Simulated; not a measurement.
Task: Method: scalar-relativistic Kohn-Sham, LB94 model potential, spin-polarised, spherical densities, finite nucleus; open shells are filled with parallel spins first (spin-orbit coupling, left out, can overturn this in heavy ions); Fermi nuclear charge, rms radius of each element as measured or else 0.836 A^(1/3) + 0.57 fm; computed with a radial shooting solver on a logarithmic mesh with Libxc functionals. Response by self-consistent Sternheimer equations with the Hartree and adiabatic LDA kernel, the relativistic mass of each level held fixed and spin-orbit coupling left out. For heavy and open-shell atoms this level of theory can miss by tens of per cent. Estimate the static dipole polarisabilities of Ni ([Ar] 3d8 4s2) and Cm ([Rn] 5f7 6d1 7s2) and the C6 coefficients of the three pairs.

Result: alpha = 34.96 and 93.92 bohr^3; C6 = 245.9 (Ni-Ni), 566.2 (Ni-Cm), 1320 (Cm-Cm) hartree bohr^6.

Cost: of two timed runs behind this, the shorter took 0.69 s of wall time and the longer 2 s, on one thread (processor not recorded).
